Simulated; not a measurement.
Gas-phase electronic energies from the program, PBE0-D4/def2-TZVP geometries. CCSD(T)/CBS is the MP2 limit (def2-TZVPP, def2-QZVPP) plus CCSD(T) − MP2 in def2-TZVPP, frozen cores. DFT in def2-TZVPP. B3LYP here is the variant with VWN-RPA as its local correlation; programs differ in this. Each species was taken in one conformer, which may not be the lowest.

Consider the isomerisation: `C[Si]1(F)CCO1` → `C/C([SiH3])=C(/O)F`.

| level | ΔE (kJ/mol) |
| --- | --- |
| B3LYP-D4 | 346.6 |
| ωB97X-V | 362.1 |
| ωB97M-V | 364.4 |
| MP2/def2-TZVPP | 378.6 |
| SCS-MP2/def2-TZVPP | 371.7 |
| HF/def2-QZVPP | 364.6 |
| MP2/CBS(def2) | 385.9 |
| CCSD/CBS(def2) | 376.2 |

Question: What does CCSD(T)/CBS give? (Estimate.)

Answer: The calculation gave: +370.7 kJ/mol. The listed levels differ from it by -24.1, -8.6, -6.3, 7.9, 1.0, -6.1, 15.2, 5.5 kJ/mol.

Largest T1 diagnostic among the species: 0.012.

From PBE to PBE0 (25 % exact exchange), in def2-TZVPP and without D4, ΔE moves by +17.5 kJ/mol.

CCSD(T)/CBS has its own doubt, a few kJ/mol and more with outer-core shells, so smaller differences from it don't rank the levels.

Wall-clock times of runs on species here (13 atoms): PBE0-D4/def2-TZVPP single point (2 runs), 2.2 to 3.2 s each; PBE0-D4/def2-TZVP relaxation (2 runs), 12 to 20 s each. They ran on one NVIDIA H100 GPU, with 2 threads of AMD EPYC 7R13. The hosts and some GPUs were shared, and the program was a development build.
